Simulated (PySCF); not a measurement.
**Computed vibrations of [AcF2]+**

[AcF2]+ (singlet). PySCF 2.14.0, RKS PBE0, Ac Stuttgart RSC 1997 with ECP60, F def2-SVP; non-relativistic Hamiltonian with scalar-relativistic core potentials where named; density fitting; no spin-orbit coupling. Central differences of gradients.

```xyz
3

Ac    0.0000    0.0000   -0.1681
F     1.7471    0.0000    1.0045
F    -1.7471    0.0000    1.0045
```

Run from Python with OMP_NUM_THREADS=2. Where DIIS fails, smearing, a level shift and second-order steps follow.
It took 32 s on 2 threads of Arm Neoverse V1, on a shared host.

**Question.** What are the harmonic wavenumbers and infrared intensities?

**Answer.** Modes are labelled in C2v; negative numbers are unstable modes, those under 60 cm⁻¹ near the noise; a finer grid moves soft modes by up to 10 cm⁻¹.
| cm⁻¹ | km/mol | symmetry |
| --- | --- | --- |
| 98 | 20.4 | a1 |
| 589 | 159.9 | b2 |
| 604 | 66.7 | a1 |

**Question.** Is this a minimum?

**Answer.** Yes. Ideal gas at 298.15 K and 1 bar: S = 296.3 J/(mol K), Cp = 50.1 J/(mol K), H − H(0 K) = 12.7 kJ/mol (rigid rotor, harmonic modes, spin degeneracy alone).
